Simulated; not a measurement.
Question: The table gives one normalised radial function P(r) = r R(r) of Ra65+ in [Ar] 3d5 (r in bohr). Method: scalar-relativistic Kohn-Sham, SCAN, spin-unpolarised, spherical densities, finite nucleus; meta-GGA in the generalised Kohn-Sham scheme; Fermi nuclear charge, rms radius 5.7211 fm; computed with a radial shooting solver on a logarithmic mesh with Libxc functionals.

r,P
0.000973,0.0001
0.001208,0.0002
0.001499,0.0003
0.00186,0.0005
0.002309,0.0009
0.002865,0.0015
0.003556,0.0027
0.004413,0.0047
0.005477,0.0084
0.006798,0.0147
0.008437,0.0258
0.01039,0.0439
0.01289,0.0755
0.016,0.1281
0.01986,0.2135
0.02465,0.3477
0.03059,0.5503
0.03796,0.8395
0.04712,1.2253
0.05848,1.6930
0.07258,2.1894
0.09007,2.6073
0.1118,2.8090
0.1376,2.6885
0.1708,2.2165
0.212,1.5187
0.2631,0.8276
0.3266,0.3393
0.4053,0.0977
0.503,0.0181

Which n and l does it have? It may be an empty orbital.

Answer: n = 3, l = 2: the number of nodes gives n - l - 1 = 0, the rise at small r (about r^(l+1), flatter next to the nucleus through relativity) gives l, and the extent must fit the shell. The curve is that of 3d. 3d: eigenvalue -7386.8 eV, 0 radial nodes, <r> = 0.137 bohr, 90 % of the charge inside 0.209 bohr.

Run time: the calculation behind this took 0.14 s of wall time on one thread (processor not recorded).
